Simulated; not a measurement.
Ideal-gas functions of C₂H₃FOSi, SMILES `O[SiH]1C=C1F` at 400 K and 1 bar, from a frequency run at PBE0-D4/def2-TZVP.

Molar mass 90.13 g/mol, point group C1 (symmetry number 1), electronic degeneracy 1, moments of inertia 48.583, 203.622, 223.635 u Å². Harmonic wavenumbers (cm⁻¹, unscaled): 169, 266, 339, 387, 438, 644, 654, 720, 805, 883, 909, 942, 1033, 1244, 1638, 2284, 3215, 3908.

Use S(trans) = R[1.5 ln M + 2.5 ln T − 1.1517]; rotational temperatures θ = 24.2544 K / I; S(rot) = R[ln(√π/σ · √(T³/θAθBθC)) + 1.5]; for each mode x = 1.438777 ν̃/T, S = R[x/(eˣ − 1) − ln(1 − e⁻ˣ)] and H = RT x/(eˣ − 1); 1 cm⁻¹ = 0.0119627 kJ/mol; R = 8.31446 J/(mol·K).

**Question.** By hand: the entropy, in J/(mol·K).

**Answer.** Translation 171.1. Rotation: θ = 0.4992, 0.1191, 0.1085 K, giving 112.9. Vibration, mode by mode: 12.58, 8.99, 7.16, 6.20, 5.34, 2.97, 2.89, 2.40, 1.88, 1.51, 1.40, 1.27, 0.98, 0.52, 0.16, 0.02, 0.00, 0.00, in all 56.3. Electronic 0.0. Sum 340.3 J/(mol·K).

**Question.** By hand: H − E and G − E in kJ/mol, counted from the electronic energy.

**Answer.** Zero-point energy ½ × 20478 × 0.0119627 = 122.5; thermal vibration 13.8; translation, rotation and pV give 4 RT = 13.3. H − E = 149.6 kJ/mol, and G − E = 149.6 − 400 × 340.3/1000 = 13.5 kJ/mol.

Vibration gives 17 % of the entropy. The sum counts one conformer and one mirror image; others add a mixing term.

Wall times of runs on this molecule (8 atoms): PBE0-D4/def2-TZVP relaxation, 26 s; PBE0-D4/def2-TZVP vibrational analysis, 1.8 min. They ran on 2 threads of Arm Neoverse V2. The hosts were shared, so the times are rough. The program was a development build.
